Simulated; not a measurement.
Species: Cf2+. Configuration: [Rn] 5f10.

Method: Dirac Kohn-Sham, PBE, spin-unpolarised, spherical densities, point nucleus; open shells are shared between the two j in proportion to 2j + 1; speed of light set to 1370.36 atomic units (10 times the physical value, a model run); computed with a radial shooting solver on a logarithmic mesh with Libxc functionals.

Energy parts (eV):
| part | energy |
|---|---|
| total | -812147.97 |
| kinetic | 813326.86 |
| electron-nucleus | -1927227.33 |
| Hartree | 314906.06 |
| exchange-correlation | -13153.56 |

Orbitals (lengths in bohr, moments of r in powers of bohr):
| orbital | occ. | eigenvalue (eV) | <1/r> |
|---|---|---|---|
| 1s1/2 | 2 | -114709.2 | 97.69 |
| 2s1/2 | 2 | -20173.35 | 23.24 |
| 2p1/2 | 2 | -19560.38 | 23.29 |
| 2p3/2 | 4 | -19524.47 | 23.23 |
| 3s1/2 | 2 | -5195.099 | 9.198 |
| 3p1/2 | 2 | -4891.189 | 9.167 |
| 3p3/2 | 4 | -4882.963 | 9.151 |
| 3d3/2 | 4 | -4315.914 | 9.110 |
| 3d5/2 | 6 | -4313.601 | 9.105 |
| 4s1/2 | 2 | -1359.141 | 4.218 |
| 4p1/2 | 2 | -1215.630 | 4.145 |
| 4p3/2 | 4 | -1213.441 | 4.139 |
| 4d3/2 | 4 | -945.3443 | 3.998 |
| 4d5/2 | 6 | -944.7777 | 3.997 |
| 4f5/2 | 6 | -570.8782 | 3.783 |
| 4f7/2 | 8 | -570.7050 | 3.782 |
| 5s1/2 | 2 | -304.1641 | 1.996 |
| 5p1/2 | 2 | -246.3259 | 1.907 |
| 5p3/2 | 4 | -245.7766 | 1.905 |
| 5d3/2 | 4 | -143.6013 | 1.706 |
| 5d5/2 | 6 | -143.4814 | 1.705 |
| 6s1/2 | 2 | -50.6657 | 0.8262 |
| 6p1/2 | 2 | -35.0408 | 0.7264 |
| 6p3/2 | 4 | -34.9627 | 0.7253 |
| 5f5/2 | 4.28571 | -24.7756 | 1.224 |
| 5f7/2 | 5.71429 | -24.7561 | 1.224 |

The highest occupied level is 5f7/2 at -24.756 eV. The density falls to 0.001 e/bohr^3 at r = 3.60 bohr.

Timing: the calculation behind this took 0.2 s on one thread (processor not recorded).
